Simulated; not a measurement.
Values are calculated unless marked as measured or tabulated.
Valence configurations of Lv I (all share [Rn]). Level of theory: scalar-relativistic Kohn-Sham, PBE, spin-unpolarised, spherical densities, point nucleus (a radial shooting solver on a logarithmic mesh with Libxc functionals). Energies are relative to 5f14 6d10 7s2 7p4; eigenvalues in eV.

valence                E (eV)    e(5f)    e(6d)   e(7p)    e(7s)
5f14 6d10 7s2 7p4       0.000  -125.55  -26.297  -5.180  -22.027
5f14 6d10 7s1.5 7p4.5   8.506  -126.73  -27.302  -5.567  -22.765
5f14 6d9.5 7s2 7p4.5   10.861  -127.91  -27.978  -5.637  -23.102
5f14 6d10 7s1 7p5      17.184  -127.89  -28.280  -5.942  -23.476
5f14 6d9 7s2 7p5       22.331  -130.27  -29.636  -6.084  -24.151
5f14 6d10 7p6          35.031  -130.14  -30.164  -6.658        -
5f14 6d9 7s1 7p6       40.707  -132.53  -31.523  -6.805  -25.506
5f14 6d8 7s2 7p6       47.071  -134.96  -32.896  -6.955  -26.186
5f13 6d10 7s2 7p5      126.05  -137.77  -31.079  -6.122  -24.553
5f12 6d10 7s2 7p6      263.44  -150.13  -35.918  -7.047  -27.036

A standard periodic table (an extrapolation for this element) lists [Rn] 5f14 6d10 7s2 7p4 as the ground configuration; this level of theory agrees among the configurations tried. The energies are those of spherical spin-averaged densities, not of single terms.

Time and hardware: 10 timed runs behind this needed 0.28 to 0.3 s of wall time each (median 0.28 s), on one thread (processor not recorded).
